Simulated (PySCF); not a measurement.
²⁹Si chemical shifts

PySCF calculation with GFN2-xTB geometry and shielding tensors at PBE0/pcSseg-1 (GIAO); isolated molecule, one averaged value for each set of equivalent atoms, no relativistic terms, single conformer.

Shieldings were converted by a linear fit to measured shifts: ²⁹Si (scatter 8.9 ppm rms, 25.8 ppm with the 6 outliers that the fit left out vs TMS, solution or neat liquid). A few per cent of atoms miss by over 2 rms, more outside the fitted compound classes.

Give the ²⁹Si shifts of `CN([SiH3])C(=O)[Si@H](N)[SiH3]`, `CC(C)[Si@H](CC#N)[SiH2]N`, `C=C[C@](C)(Cl)C1=C[SiH2]C1`, `CCS[SiH2][SiH]([SiH3])[SiH3]`, `C[C@@H]1N[Si@H](N[SiH3])O[SiH2]1`, `CS[SiH2][Si](C)([SiH3])[SiH3]`, `C=C[Si@@H](N)N([SiH3])[SiH2]O`, `CS[SiH2][Si@H](C)[SiH2][SiH3]`, `CC#CCC(=O)O[SiH3]`, `CC(=O)N[Si@@H](N)[SiH2][SiH3]`.

## Answers


```
                                                         compound                                             environment  δ (ppm)
     [CH3:1][N:2]([SiH3:3])[C:4](=[O:5])[Si@H:6]([NH2:7])[SiH3:8]                      Si6: silicon bonded to C, N, Si, H    -40.6
     [CH3:1][N:2]([SiH3:3])[C:4](=[O:5])[Si@H:6]([NH2:7])[SiH3:8]                           Si3: silicon bonded to N, 3 H    -65.8
     [CH3:1][N:2]([SiH3:3])[C:4](=[O:5])[Si@H:6]([NH2:7])[SiH3:8]                          Si8: silicon bonded to Si, 3 H   -104.2
[CH3:1][CH:2]([CH3:3])[Si@H:4]([CH2:5][C:6]#[N:7])[SiH2:8][NH2:9]                       Si4: silicon bonded to 2 C, Si, H    -38.7
[CH3:1][CH:2]([CH3:3])[Si@H:4]([CH2:5][C:6]#[N:7])[SiH2:8][NH2:9]                       Si8: silicon bonded to N, Si, 2 H    -57.3
                                       C=C[C@](C)(Cl)C1=C[SiH2]C1        silicon bonded to 2 C, 2 H, in a 4-membered ring    -52.5
             [CH3:1][CH2:2][S:3][SiH2:4][SiH:5]([SiH3:6])[SiH3:7]                       Si4: silicon bonded to S, Si, 2 H    -40.5
             [CH3:1][CH2:2][S:3][SiH2:4][SiH:5]([SiH3:6])[SiH3:7]                   Si6/7: silicon bonded to Si, 3 H (×2)    -98.1
             [CH3:1][CH2:2][S:3][SiH2:4][SiH:5]([SiH3:6])[SiH3:7]                          Si5: silicon bonded to 3 Si, H   -130.9
     [CH3:1][C@@H:2]1[NH:3][Si@H:4]([NH:5][SiH3:6])[O:7][SiH2:8]1  Si8: silicon bonded to C, O, 2 H, in a 5-membered ring    -14.1
     [CH3:1][C@@H:2]1[NH:3][Si@H:4]([NH:5][SiH3:6])[O:7][SiH2:8]1  Si4: silicon bonded to 2 N, O, H, in a 5-membered ring    -28.6
     [CH3:1][C@@H:2]1[NH:3][Si@H:4]([NH:5][SiH3:6])[O:7][SiH2:8]1                           Si6: silicon bonded to N, 3 H    -58.0
            [CH3:1][S:2][SiH2:3][Si:4]([CH3:5])([SiH3:6])[SiH3:7]                       Si3: silicon bonded to S, Si, 2 H    -38.3
            [CH3:1][S:2][SiH2:3][Si:4]([CH3:5])([SiH3:6])[SiH3:7]                          Si4: silicon bonded to C, 3 Si    -87.9
            [CH3:1][S:2][SiH2:3][Si:4]([CH3:5])([SiH3:6])[SiH3:7]                   Si6/7: silicon bonded to Si, 3 H (×2)    -93.8
    [CH2:1]=[CH:2][Si@@H:3]([NH2:4])[N:5]([SiH3:6])[SiH2:7][OH:8]                        Si3: silicon bonded to C, 2 N, H    -28.7
    [CH2:1]=[CH:2][Si@@H:3]([NH2:4])[N:5]([SiH3:6])[SiH2:7][OH:8]                        Si7: silicon bonded to N, O, 2 H    -29.5
    [CH2:1]=[CH:2][Si@@H:3]([NH2:4])[N:5]([SiH3:6])[SiH2:7][OH:8]                           Si6: silicon bonded to N, 3 H    -58.3
            [CH3:1][S:2][SiH2:3][Si@H:4]([CH3:5])[SiH2:6][SiH3:7]                       Si3: silicon bonded to S, Si, 2 H    -43.5
            [CH3:1][S:2][SiH2:3][Si@H:4]([CH3:5])[SiH2:6][SiH3:7]                       Si4: silicon bonded to C, 2 Si, H    -74.7
            [CH3:1][S:2][SiH2:3][Si@H:4]([CH3:5])[SiH2:6][SiH3:7]                          Si7: silicon bonded to Si, 3 H   -101.8
            [CH3:1][S:2][SiH2:3][Si@H:4]([CH3:5])[SiH2:6][SiH3:7]                        Si6: silicon bonded to 2 Si, 2 H   -109.2
                                                CC#CCC(=O)O[SiH3]                                silicon bonded to O, 3 H    -39.0
     [CH3:1][C:2](=[O:3])[NH:4][Si@@H:5]([NH2:6])[SiH2:7][SiH3:8]                       Si5: silicon bonded to 2 N, Si, H    -22.7
     [CH3:1][C:2](=[O:3])[NH:4][Si@@H:5]([NH2:6])[SiH2:7][SiH3:8]                          Si8: silicon bonded to Si, 3 H   -103.3
     [CH3:1][C:2](=[O:3])[NH:4][Si@@H:5]([NH2:6])[SiH2:7][SiH3:8]                        Si7: silicon bonded to 2 Si, 2 H   -118.7
```

Time and hardware: 10 timed runs behind this (PBE0/pcSseg-1 NMR shielding; inputs of 16 to 23 atoms) needed 41 s to 2.6 min of wall time each (median 76 s), on one thread of various Arm Neoverse and Intel Xeon processors. The hosts were shared, so the times are rough.
